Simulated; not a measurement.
Valence configurations of Cm (all share [Rn]). All-electron calculation, Dirac Kohn-Sham, BLYP, spin-unpolarised, spherical densities, point nucleus; open shells fill j = l - 1/2 first. Program: a radial shooting solver on a logarithmic mesh with Libxc functionals. Energies are relative to 5f7 6d1 7s2; eigenvalues in eV.

| valence | E (eV) | e(5f5/2) | e(5f7/2) | e(6d3/2) | e(7p1/2) | e(7s1/2) |
|---|---|---|---|---|---|---|
| 5f7.5 6d0.5 7s2 | -1.267 | -4.891 | -3.561 | -1.649 | - | -4.098 |
| 5f7 6d1 7s2 | 0.000 | -6.638 | -5.261 | -2.094 | - | -4.329 |
| 5f8 6d1 7s1 | 0.759 | -2.682 | -1.405 | -0.972 | - | -3.689 |
| 5f7 7s2 7p1 | 1.025 | -8.924 | -7.537 | - | -2.167 | -5.397 |
| 5f8 6d1 7s0.5 7p0.5 | 2.020 | -3.183 | -1.905 | -1.346 | -1.455 | -4.020 |
| 5f7 6d1 7s0.5 7p1.5 | 4.495 | -8.246 | -6.865 | -3.334 | -2.183 | -5.306 |
| 5f7 6d1 7p2 | 6.076 | -8.738 | -7.355 | -3.707 | -2.390 | - |
| 5f6 6d1 7s2 7p1 | 6.275 | -12.668 | - | -4.584 | -2.327 | -5.795 |
| 5f6 7s2 7p2 | 9.018 | -15.194 | - | - | -3.013 | -6.844 |

NIST lists [Rn] 5f7 6d1 7s2 as the ground configuration; this level of theory puts 5f7.5 6d0.5 7s2 lower, by 1.267 eV. The energies are those of spherical spin-averaged densities, not of single terms. No valid solution was reached for [Rn] 5f9 6d1.

Run times: 10 timed runs behind this (1 unconverged or failed) lasted 0.21 to 1.9 s of wall time each (median 0.23 s), on one thread (processor not recorded).
